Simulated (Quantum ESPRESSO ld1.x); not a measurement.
Species: Am61+. Configuration: [Ar] 3d10 4s2 4p4.

Method: scalar-relativistic Kohn-Sham, LDA (Slater exchange, VWN5 correlation), spin-polarised, spherical densities, point nucleus; open shells are filled with parallel spins first; computed with ld1.x of Quantum ESPRESSO 7.5.

Energy parts (hartree):
| part | energy |
|---|---|
| total | -27260.119 |
| kinetic | 33138.428 |
| electron-nucleus | -64582.139 |
| Hartree | 4520.927 |
| exchange-correlation | -337.336 |

Orbitals (lengths in bohr, moments of r in powers of bohr; r(max) is where P^2 peaks; r(90%) holds 90 % of the orbital's charge):
orbital  occ.  eigenvalue (hartree)      <r^2>  <1/r>  r(90%)  r(max)
1s up       1              -4750.01  0.0002383  130.6  0.0242  0.0076
1s down     1              -4749.88  0.0002383  130.6  0.0242  0.0076
2s up       1              -1007.70   0.003537  30.81  0.0852   0.046
2s down     1              -1007.62   0.003537  30.81  0.0852   0.046
2p up       3              -851.053   0.003219  25.20  0.0839   0.040
2p down     3              -850.953   0.003219  25.20  0.0839   0.040
3s up       1              -350.902    0.02205  11.50   0.204   0.129
3s down     1              -350.794    0.02204  11.50   0.203   0.129
3p up       3              -307.299    0.02368  9.943   0.213   0.133
3p down     3              -307.179    0.02367  9.945   0.213   0.133
3d up       5              -273.012    0.01949  9.190   0.199   0.108
3d down     5              -272.903    0.01947  9.192   0.199   0.108
4s up       1              -170.069    0.08539  5.601   0.390   0.273
4s down     1              -169.664    0.08536  5.604   0.390   0.273
4p up       3              -153.798    0.09442  5.015   0.411   0.286
4p down     1              -153.390    0.09445  5.015   0.412   0.286
4d up       0              -140.147    0.09279  4.674   0.414   0.280
4d down     0              -139.758    0.09279  4.676   0.414   0.280
5s up       0              -99.9232     0.2387  3.300   0.640   0.478
5s down     0              -99.7191     0.2394  3.294   0.641   0.478

The highest occupied level is 4p down at -4174.0 eV. For comparison, the ionisation energy in NIST's Atomic Spectra Database is 4115 eV (theoretical). In exact Kohn-Sham theory the highest level is minus the ionisation energy; the functional's error, spin-orbit coupling or QED terms that a run lacks, the filling of open shells and the uncertainty of a tabulated value can all part the two. The density falls to 0.001 e/bohr^3 at r = 0.75 bohr. Spin moment in Bohr magnetons: 2.

Beside tabulated values, note that scalar-relativistic runs lack spin-orbit coupling.

Cost: the calculation behind this needed 0.94 s on one thread (processor not recorded).
